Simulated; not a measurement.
One group Y is varied and pulled off as a radical: football cage [(HSn)11(YSn)O14(OH)6]2+, five-coordinate site. All species are isolated molecules in the gas phase. Each species was relaxed from one start; no search for lower structures was made at this level. In the def2 sets, heavy atoms carry core potentials. Strings in code marks are SMILES.

Computed with PBE0-D3(BJ)/def2-SVP // PBE-D3(BJ)/def2-SVP.

```
species                                                                                                     HOMO (eV)  HOMO–LUMO gap (eV)
----------------------------------------------------------------------------------------------------------  ---------  ------------------
group removed as a radical (football cage [(HSn)11(Sn)O14(OH)6]2+, five-coordinate site, radical)                   –                   –
Y = ethyl (football cage [(HSn)11(ethylSn)O14(OH)6]2+, five-coordinate site)                                   -13.15                5.75
Y = phenyl (football cage [(HSn)11(phenylSn)O14(OH)6]2+, five-coordinate site)                                 -11.78                4.44
Y = 2,2,2-trifluoroethyl (football cage [(HSn)11(2,2,2-trifluoroethylSn)O14(OH)6]2+, five-coordinate site)     -13.48                5.94
Y = cyclopentyl (football cage [(HSn)11(cyclopentylSn)O14(OH)6]2+, five-coordinate site)                       -12.86                5.52
Y = but-3-enyl (football cage [(HSn)11(but-3-enylSn)O14(OH)6]2+, five-coordinate site)                         -11.38                4.00
Y = methyl (football cage [(HSn)11(methylSn)O14(OH)6]2+, five-coordinate site)                                 -13.42                5.98
```
